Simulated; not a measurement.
CH$_{5}$BClFSi, SMILES `BC[SiH](F)Cl`. The species carries charge 0 and has multiplicity 1.

```xyz
10

B     1.161   -0.785    0.720
C     0.109    0.344    0.718
Si   -0.915    0.293   -0.828
F    -1.872    1.566   -0.848
Cl    0.267    0.388   -2.490
H     2.288   -0.574    0.382
H     0.846   -1.900    1.020
H     0.530    1.354    0.755
H    -0.648    0.221    1.503
H    -1.766   -0.907   -0.933
```

List the harmonic frequencies (cm⁻¹, unscaled) at PBE0-D4/def2-TZVP. (Best estimate.)

The calculation gave: 53, 133, 162, 242, 262, 310, 539, 671, 684, 772, 819, 890, 914, 947, 1034, 1084, 1108, 1254, 1415, 2273, 2583, 2666, 3038, 3112.

Is this a minimum?

Yes, all 24 modes are real.

Give the ideal-gas thermochemistry at 298.15 K and 1 bar (rigid rotor, harmonic oscillator; point group C1, symmetry number 1).

Zero-point energy 161.3 kJ/mol; H(298) − E = 182.6 kJ/mol; entropy 354.4 J/(mol·K), of which translation 167.5, rotation 114.7, vibration 72.2; G(298) − E = 77.0 kJ/mol. Modes under 100 cm⁻¹ are hindered rotations or soft bends, so the harmonic entropy is rough.

Wall times of runs on this molecule (10 atoms): PBE0-D4/def2-TZVP relaxation, 58 s; PBE0-D4/def2-TZVP vibrational analysis, 1.8 min. They ran on 4 threads of Arm Neoverse V2. The hosts were shared, so the times are rough. The program was a development build.
